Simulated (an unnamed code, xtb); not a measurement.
C3H5BeF: which of two isomers lies lower

We compare I, `C/C=[CH]\[Be][F]`, a singlet, with II, `C/C=[CH]/[Be][F]`, a singlet. Both are isolated molecules in the gas phase, relaxed with r2SCAN-D4/def2-SVP.

Quicker runs give these differences E(II) − E(I): GFN2-xTB +1.05 kcal/mol; HF/STO-3G −0.13 kcal/mol (at GFN2-xTB geometries); r2SCAN-D4/def2-SVP//GFN2-xTB +0.22 kcal/mol.

Question: Which of the two would you expect CCSD(T)/def2-SVP + ΔMP2/def2-TZVPP electronic energies to favour?

Answer: Too close to call at this level: CCSD(T)/def2-SVP + ΔMP2/def2-TZVPP gives E(II) − E(I) = −0.14 kcal/mol.

How the difference moves with the method:

```tsv
level	geometry	E(II) − E(I) (kcal/mol)	departure from the last row (kcal/mol)	job, with rough time for the two
GFN2-xTB	GFN2-xTB	+1.05	+1.19	optimisation
HF/STO-3G	GFN2-xTB	−0.13	+0.01	single point, 0.36 s
r2SCAN-D4/def2-SVP//GFN2-xTB	GFN2-xTB	+0.22	+0.36	single point, 3 s
r2SCAN-D4/def2-SVP	r2SCAN-D4/def2-SVP	+0.34	+0.48	optimisation, 28 s
HF/def2-SVP	r2SCAN-D4/def2-SVP	−0.17	−0.03	part of the CCSD(T) run
MP2/def2-SVP	r2SCAN-D4/def2-SVP	−0.07	+0.07	part of the CCSD(T) run
CCSD(T)/def2-SVP	r2SCAN-D4/def2-SVP	−0.04	+0.10	single point
CCSD(T)/def2-SVP + ΔMP2/def2-TZVPP	r2SCAN-D4/def2-SVP	−0.14		single point, 21 s
```

As drawn, both hold the same kinds of bond in the same numbers.

The largest departure from CCSD(T)/def2-SVP + ΔMP2/def2-TZVPP is that of GFN2-xTB, 1.19 kcal/mol. The last row adds to CCSD(T) the change of the MP2 difference between the two basis sets, here −0.10 kcal/mol.

With harmonic frequencies from r2SCAN-D4/def2-SVP (ideal gas, rigid rotor, one conformer each, 298.15 K, 1 atm): the zero-point term adds −0.13 kcal/mol; ΔH is −0.16 and ΔG −0.24 kcal/mol.

The correlated steps freeze 4 core orbitals; the last core shell of Be is correlated, in a basis made for valence electrons. Run with the unnamed code, xtb 6.7.1; the last row on 2 threads of Arm Neoverse V1 on a shared host.
